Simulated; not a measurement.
Program: an electronic-structure code. Geometries: PBE0-D4/def2-TZVP. ΔE: electronic, gas phase. CCSD(T)/CBS adds triple-zeta CCSD(T) − MP2 to the extrapolated MP2 energy (def2 sets, frozen cores). Functionals use def2-TZVPP. Each species was taken in one conformer, which may not be the lowest.

`C=C(S)OC` + `[F][Al]([SH])[Cl]` → `C[S][Al]([F])[Cl]` + `C=C(O)S`  (substitution at a C–O bond)

`C=C(S)OC`:

```xyz
11

C    -0.097   -1.267   -0.738
C    -0.024    0.063   -0.811
S     0.040    0.886   -2.365
O    -0.049    0.932    0.217
C    -0.088    0.373    1.513
H    -0.012   -1.855   -1.640
H    -0.255   -1.786    0.196
H     0.779    1.919   -1.929
H    -0.042    1.211    2.206
H    -1.018   -0.182    1.672
H     0.764   -0.294    1.678
```

`[F][Al]([SH])[Cl]`:

Cartesian coordinates in Å:
```
F -1.776 -0.411 1.195
Al -0.534 0.077 0.246
S 1.178 -1.219 0.056
Cl -0.660 1.907 -0.726
H 1.793 -0.354 -0.771
```

`C[S][Al]([F])[Cl]`:

Z-matrix (Å, degrees):
```
C
S 1 1.828
H 1 1.089 2 108.2
H 1 1.088 2 112.0 3 120.7
H 1 1.089 2 108.2 3 -118.6
Al 2 2.145 1 101.2 3 -120.8
Cl 6 2.075 2 121.4 1 -180.0
F 6 1.644 2 119.5 1 -0.0
```

`C=C(O)S`:

Z-matrix (Å, degrees):
```
C
C 1 1.328
H 1 1.083 2 120.0
H 1 1.079 2 120.5 3 179.3
O 2 1.355 1 121.8 3 -5.5
S 2 1.767 1 121.7 3 172.0
H 5 0.963 2 108.6 1 156.8
H 6 1.347 2 96.3 1 126.7
```

```csv
level,ΔE (kJ/mol),difference from CCSD(T)/CBS
r2SCAN-D4,-20.3,1.6
PBE0-D4,-22.9,-1.0
PBE,-25.0,-3.1
r2SCAN,-20.6,1.3
HF/def2-TZVPP,-12.8,9.1
CCSD/def2-TZVPP,-15.8,6.1
CCSD(T)/def2-TZVPP,-16.6,5.3
MP2/def2-QZVPP,-22.0,-0.1
MP2/CBS(def2),-24.2,-2.3
CCSD/CBS(def2),-21.1,0.8
CCSD(T)/CBS,-21.9,0
```

Largest T1 diagnostic among the species: 0.012.

In def2-TZVPP, CCSD(T) changes the Hartree–Fock value by −3.8 kJ/mol (the triples alone add −0.8 kJ/mol) and MP2 changes it by −6.1 kJ/mol.

CCSD(T)/CBS has its own doubt, a few kJ/mol and more with outer-core shells, so smaller differences from it don't rank the levels.

Wall times of runs on species here (5 to 11 atoms): PBE0-D4/def2-TZVPP single point (4 runs), 2.1 to 15 s each; r2SCAN-D4/def2-TZVPP single point (4 runs), 3.5 to 10 s each; MP2/def2-QZVPP single point (4 runs), 11 to 30 s each; PBE0-D4/def2-TZVP relaxation (4 runs), 20 s to 4.9 min each; CCSD(T)/def2-TZVPP single point (4 runs), 32 s to 1.7 min each; PBE0-D4/def2-TZVP vibrational analysis (3 runs), 66 s to 2.6 min each. They ran on 2 to 4 threads of Arm Neoverse V1 or Arm Neoverse V2 (where recorded). Some hosts were shared with other jobs. The program was a development build.
